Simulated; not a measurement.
A set of 12 reactions (isomerisation), with CCSD(T)/CBS values in kJ/mol:

```tsv
reaction	ΔE
`C=C(F)C(C)O` → `CC/C=C(/O)F`	-13.9
`C#[C][GeH2][NH2]` → `[CH3][GeH2][C]#N`	-117.5
`C[Si]([SiH3])(Cl)Cl` → `C[SiH2][SiH](Cl)Cl`	12.3
`[CH3][InH]/[CH]=C\F` → `C=[C](F)[InH][CH3]`	13.4
`C[SiH2]O[SiH2]Cl` → `CO[SiH]([SiH3])Cl`	212.4
`S[SiH]1CN1` → `NC1[SiH2]S1`	18.6
`NC=C=CF` → `CC1(F)C=N1`	-10.3
`CC[Si](N)(O)F` → `CO[Si](C)(N)F`	45.7
`[CH3][Al]([OH])[CH2]Cl` → `C[CH2][Al]([OH])[Cl]`	-180.5
`C=N[SiH2]O[SiH3]` → `N=C([SiH3])O[SiH3]`	174.4
`C=C1CC1=N` → `N#CC1CC1`	-174.0
`C[SiH2]O[SiH2]Cl` → `O[SiH]([SiH3])CCl`	295.0
```

Computed with an electronic-structure code on PBE0-D4/def2-TZVP structures; ΔE is electronic, products minus reactants. CBS: MP2 limit from def2 TZ/QZ plus the TZ coupled-cluster correction, frozen cores. This one scheme is used for every species. Double bonds are as drawn, so ΔE can hold a change between cis and trans. Functionals use def2-TZVPP. B3LYP here is the variant with VWN-RPA as its local correlation; programs differ in this. def2 core potentials past Kr. For Ge, In outer-core shells are correlated without core-valence functions, which leaves a few kJ/mol of doubt a bond. Scalar relativity is left out up to krypton. One conformer a species, not always the lowest. Close contacts that the SMILES don't draw, and that count in the energies: Cl···Al 2.60 Å in `[CH3][Al]([OH])[CH2]Cl`.

Give the mean, mean absolute and largest difference (level minus CCSD(T)/CBS, kJ/mol) for: PBE-D4, PBE0-D4, B3LYP-D4, ωB97M-V, PBE, r2SCAN, PBE0, HF/def2-TZVPP, SCS-MP2/def2-TZVPP, CCSD/def2-TZVPP, CCSD(T)/def2-TZVPP, HF/def2-QZVPP, MP2/CBS(def2), CCSD/CBS(def2). (Estimate.)

Computed: 
| level | mean | mean absolute | largest |
| --- | --- | --- | --- |
| PBE-D4 | -5.5 | 15.9 | -33.4 |
| PBE0-D4 | -4.3 | 8.9 | -20.0 |
| B3LYP-D4 | 0.6 | 7.5 | 25.5 |
| ωB97M-V | -0.5 | 2.8 | -7.7 |
| PBE | -5.8 | 16.2 | -33.4 |
| r2SCAN | -0.9 | 7.0 | 20.1 |
| PBE0 | -4.5 | 9.1 | -19.5 |
| HF/def2-TZVPP | 1.2 | 12.0 | 30.9 |
| SCS-MP2/def2-TZVPP | -1.9 | 6.5 | -21.0 |
| CCSD/def2-TZVPP | -1.5 | 3.6 | -10.3 |
| CCSD(T)/def2-TZVPP | -2.1 | 2.6 | -8.2 |
| HF/def2-QZVPP | 2.0 | 12.7 | 33.9 |
| MP2/CBS(def2) | 0.7 | 6.5 | -16.3 |
| CCSD/CBS(def2) | 0.6 | 2.6 | 6.7 |

The largest T1 diagnostic in the set is 0.014, for `N=C([SiH3])O[SiH3]` (customary mark 0.02).

CCSD(T)/CBS is a level of theory with its own doubt, and the functionals carry their triple-zeta basis error, so these figures describe this set and don't rank the functionals.

Wall times of runs on species here (9 to 14 atoms): PBE-D4/def2-TZVPP single point (23 runs), 1.4 to 15 s each on 2 to 4 threads, plus one NVIDIA H100 GPU for 2 of the runs; B97M-V/def2-TZVPP single point (16 runs), 4.5 to 20 s each on 2 to 4 threads; CCSD(T)/def2-QZVPP single point, 29 s on one NVIDIA H100 GPU, with 2 threads; PBE0-D4/def2-TZVP vibrational analysis (16 runs), 76 s to 5.6 min each on 2 to 4 threads. They ran on various AMD EPYC, Arm Neoverse and Intel Xeon processors (where recorded). Some hosts and some GPUs were shared, so the times are rough. The program was a development build.
